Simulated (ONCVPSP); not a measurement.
Pseudopotential generation for V: ONCV, LDA (Perdew-Wang 92), scalar-relativistic.

- Element: V
- Generator: ONCVPSP 4.0.1
- Type: optimised norm-conserving Vanderbilt (ONCV)
- Functional: LDA (Perdew-Wang 92)
- Relativity: scalar-relativistic
- Frozen core: [Ar]
- Valence charge: 5
- Reference configuration: 3d3 4s1 4p1
- Partial waves: 4s: rc 2.10 bohr, ncon 5, nbas 10, qcut 2.8 1/bohr, 3 projectors, debl 3.1 Ha; 4p: rc 3.35 bohr, ncon 4, nbas 8, qcut 2.7 1/bohr, 2 projectors, debl 3.6 Ha; 3d: rc 1.10 bohr, ncon 5, nbas 9, qcut 7.8 1/bohr, 2 projectors, debl 0.8 Ha
- Local potential: polynomial inside 1.00 bohr (lpopt 5, dvloc0 3 Ha)
- Core correction: Teter function, fcfact 3.75, rcfact 1.2

All-electron outer shells of the reference configuration (LDA (PZ), scalar-relativistic, ld1.x):

```
shell  level (eV)  outermost node (bohr)  outermost maximum (bohr)
   3s      -71.25                   0.38                      0.82
   3p      -45.37                   0.35                      0.84
   3d       -6.71                      –                      0.88
   4s       -5.70                   1.17                      2.69
   4p       -2.20                   1.30                      3.50
```

Task: Does this generation succeed?

Result: No. ONCVPSP 4.0.1 stopped with "optimize: ERROR ps0norm > uunorm, code will stop": the continuity conditions at rc already need more norm inside rc than the all-electron wave has, so norm conservation cannot be met. It happened in the s channel.

Cost: the ONCVPSP run behind this lasted 0.99 s of wall time on one thread (processor not recorded).
